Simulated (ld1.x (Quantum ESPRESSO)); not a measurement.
# Debugging a pseudopotential input (Lr (Z = 103), ld1.x (Quantum ESPRESSO) 7.5)

Command:

```bash
ld1.x < Lr.in > Lr.out
```

Input:

```
&input
   title='Lr', zed=103., rel=2, dft='PBESOL', iswitch=3,
   config='[Rn] 5f14 6d1 7s2 7p0', rel_dist='average',
   nld=5, rlderiv=3.60, eminld=-7.0, emaxld=5.0, deld=0.02
 /
 &inputp
   pseudotype=2, zval=30.0, tm=.true., lloc=2,
   nlcc=.true., new_core_ps=.true.,
   file_pseudopw='Lr.UPF', file_wfcaegen='ae.wfc', file_wfcncgen='nc.wfc', file_beta='beta', file_chi='chi'
 /
3
6S  1  0   2.00   0.00  1.35  1.35  0.0
6P  2  1   6.00   0.00  2.55  2.55  0.0
6D  3  2   1.00   0.00  3.30  3.30  0.0
 &test
   configts(1)='6s2 6p6 6d1 7s2 7p0'
 /
```

Output:

```
Program LD1 v.7.5

 %%%%%%%%%%%%%%%%%%%%%%%%%%%%%%%%%%%%%%%%%%%%%%%%%%%%%%%%%%%%%%%%%%%%%%%%%%%%%%
     Error in routine ld1_readin (1):
     supplied ( 30.00) and calculated ( 11.00) valence charge do not match
 %%%%%%%%%%%%%%%%%%%%%%%%%%%%%%%%%%%%%%%%%%%%%%%%%%%%%%%%%%%%%%%%%%%%%%%%%%%%%%

     stopping ...
```

Problem. This input was made by a single change from one that runs to its end. What was changed?

Solution. The change: valence charge typed as zval=30.0. The program refuses the input: "ld1_readin: supplied ( 30.00) and calculated ( 11.00) valence charge do not match".
